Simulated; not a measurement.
Relative stability

The two ends of one reaction step of CH$_{9}$NOSi, singlet (PBE0-D4/def2-TZVP).

A:

Si1  (-1.444, 0.969, -0.267)
O2  (0.820, -0.915, 0.712)
C3  (2.084, -0.375, 0.384)
H4  (-1.496, 0.943, 1.229)
H5  (-2.587, 1.803, -0.729)
N6  (-1.589, -0.549, -1.050)
H7  (0.579, -0.627, 1.595)
H8  (-0.173, 1.649, -0.632)
H9  (2.079, 0.721, 0.403)
H10  (2.314, -0.697, -0.631)
H11  (2.871, -0.743, 1.052)
H12  (-2.498, -0.897, -1.300)
H13  (-0.959, -1.283, -0.765)
(Å)

B:

```xyz
13
angstrom
Si -1.1900 0.1591 -0.5025
O 0.2210 0.4638 0.2892
C 1.4811 0.1509 -0.2524
H -2.2117 0.7099 0.4135
H -1.1551 0.8303 -1.8301
N -1.5313 -1.4771 -0.8391
H 0.8038 1.3835 2.5512
H 1.1291 1.6269 3.1794
H 1.6316 0.6316 -1.2269
H 1.6070 -0.9308 -0.3750
H 2.2505 0.5131 0.4321
H -1.2830 -1.9094 -1.7118
H -1.7529 -2.1522 -0.1275
```

Basis: def2-TZVPP; cores frozen in the correlated methods. B3LYP uses VWN-RPA correlation.

(1) Which structure is lower at CCSD(T), and by how much? (An estimate is asked for; the value comes from the calculation.)

No T1 diagnostic of these runs exceeds 0.011.

Answers

(1) The calculation gives: B, by 75.9 kJ/mol (electronic energy, against the other). By their contacts, A is a complex of SiNH₅ ([NH2][SiH3]) + CH₄O ([CH3][OH]) and B is a complex of CH₇NOSi ([CH3][O][SiH2][NH2]) + H₂.

All methods give the same order:

| method | E(B) − E(A) (kJ/mol) |
| --- | --- |
| SPW92 | -69.6 |
| PBE-D4 | -70.5 |
| BLYP-D4 | -78.8 |
| r2SCAN-D4 | -78.3 |
| B97M-V | -73.7 |
| PBE0-D4 | -70.0 |
| B3LYP-D4 | -77.5 |
| r2SCAN0-D4 | -76.5 |
| BHLYP-D4 | -77.4 |
| CAM-B3LYP-D4 | -77.7 |
| wB97X-V | -74.5 |
| wB97M-V | -76.2 |
| B2PLYP | -78.9 |
| PBE-QIDH | -75.3 |
| RPA on PBE | -73.2 |
| HF | -74.8 |
| MP2 | -83.1 |
| CCSD | -74.3 |
| CCSD(T) | -75.9 |

Labels in which every atom is bracketed show which atoms are joined, not bond orders.

For scale, one of the runs: CCSD(T)/def2-TZVPP, 261 basis functions, launched by `dft run in.yaml --threads 4 --pin off --events-out ev --progress --plain --max-ram 9574MiB`. Time: 3.3 min of wall clock on 4 CPU threads of an Intel Xeon; the host was shared. Peak host memory: 6.2 GiB.
